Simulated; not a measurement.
Results of a calculation; reference values are marked as such.
Question: The table gives one normalised radial function P(r) = r R(r) of No4+ in [Rn] 5f12 (r in bohr). Code: a radial shooting solver on a logarithmic mesh with Libxc functionals. Model: scalar-relativistic Kohn-Sham, TASK exchange with Perdew-Wang LDA correlation, spin-unpolarised, spherical densities, finite nucleus; meta-GGA in the generalised Kohn-Sham scheme; Fermi nuclear charge, rms radius 5.9 fm (estimated from 0.836 A^(1/3) + 0.57 fm).

r,P
0.002409,0.0142
0.002804,0.0178
0.003239,0.0221
0.00374,0.0274
0.004319,0.0337
0.004988,0.0415
0.005761,0.0507
0.006653,0.0616
0.007684,0.0744
0.008945,0.0900
0.01033,0.1065
0.01193,0.1245
0.01378,0.1433
0.01591,0.1618
0.01838,0.1785
0.02122,0.1911
0.02451,0.1967
0.02853,0.1914
0.03295,0.1721
0.03806,0.1360
0.04395,0.0816
0.05076,0.0103
0.05862,-0.0725
0.0677,-0.1567
0.07819,-0.2269
0.09102,-0.2659
0.1051,-0.2514
0.1214,-0.1771
0.1402,-0.0475
0.1619,0.1141
0.187,0.2668
0.216,0.3600
0.2494,0.3505
0.2904,0.2108
0.3353,-0.0184
0.3873,-0.2755
0.4473,-0.4743
0.5165,-0.5361
0.5965,-0.4216
0.6889,-0.1490
0.7956,0.2118
0.9262,0.5867
1.07,0.8522
1.235,0.9832
1.427,0.9736
1.648,0.8505
1.903,0.6601
2.198,0.4533
2.538,0.2733
2.955,0.1386
3.412,0.0629
3.941,0.0242
4.551,0.0077

Which n and l does it have? It may be an empty orbital.

Answer: n = 6, l = 1: the number of nodes gives n - l - 1 = 4, the rise at small r (about r^(l+1), flatter next to the nucleus through relativity) gives l, and the extent must fit the shell. The curve is that of 6p. 6p: eigenvalue -71.566 eV, 4 radial nodes at r = 0.0517, 0.147, 0.332, 0.733 bohr, <r> = 1.45 bohr, 90 % of the charge inside 2.06 bohr.

The run behind this took 0.32 s (wall time) on one thread (processor not recorded).
